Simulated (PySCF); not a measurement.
A species of formula C5H8O2S has this rotational fingerprint, computed with PBE0-D3(BJ)/def2-SVP geometry optimisation, gas phase (PySCF):

```
Rotational constants : A = 4147, B = 838.7, C = 826.9 MHz
Dipole components    : |μa| = 2.84 D, |μb| = 1.73 D, |μc| = 3.45 D
Inertial defect      : -113.26 u·Å²
κ                    : -0.99
```

Problem. Which candidate fits, each taken in the one conformer that was computed?
A. `[CH3:1][C:2]#[C:3][CH2:4][S:5]([CH3:6])(=[O:7])=[O:8]` with C3–C4–S5–C6 60°
B. `[O:1]=[S:2]1(=[O:3])[CH:4]=[CH:5][CH2:6][CH2:7][CH2:8]1` with O1–S2–C4–C5 -132°, C4–C5–C6–C7 -12°, C5–C6–C7–C8 48°, C6–C7–C8–S2 -68°
C. `[CH3:1][O:2][C:3]1=[CH:4][CH2:5][CH2:6][S@@:7]1=[O:8]` with C1–O2–C3–C4 154°, C3–C4–C5–C6 18°, C4–C5–C6–S7 -30°, C5–C6–S7–O8 137°, O2–C3–S7–C6 170°
D. `[CH2:1]=[CH:2]/[CH:3]=[CH:4]/[S:5]([CH3:6])(=[O:7])=[O:8]` with C1–C2–C3–C4 -179°, C3–C4–S5–C6 115°

Solution. D. It is C=C/C=C/S(C)(=O)=O, a near-prolate asymmetric top, point group C1. The candidates at the same level (rigid rotor, commonest isotopes):

```
            SMILES  A (MHz)  B (MHz)  C (MHz)  μa (D)  μb (D)  μc (D)  Δ (u·Å²)  point group                        rotor
   CC#CCS(C)(=O)=O     3793    892.7    868.7    3.89    0.95    2.93   -117.58           C1  near-prolate asymmetric top
   O=S1(=O)C=CCCC1     3071     1599     1377    5.38    0.02    1.14   -113.67           C1               asymmetric top
C=C/C=C/S(C)(=O)=O     4147    838.7    826.9    2.84    1.73    3.45   -113.26           C1  near-prolate asymmetric top
  COC1=CCC[S@@]1=O     2640     1723     1124    1.58    2.05    0.56    -34.95           C1               asymmetric top
```

`CC#CCS(C)(=O)=O` has A 9 % too low; `COC1=CCC[S@@]1=O` has B 105 % too high; `O=S1(=O)C=CCCC1` has B 91 % too high. No structure here is proved a minimum.

Run times: 4 timed runs behind this (PBE0-D3(BJ)/def2-SVP geometry optimisation; inputs of 16 atoms) needed 62 s to 2 min of wall time each, on one thread (processor not recorded).
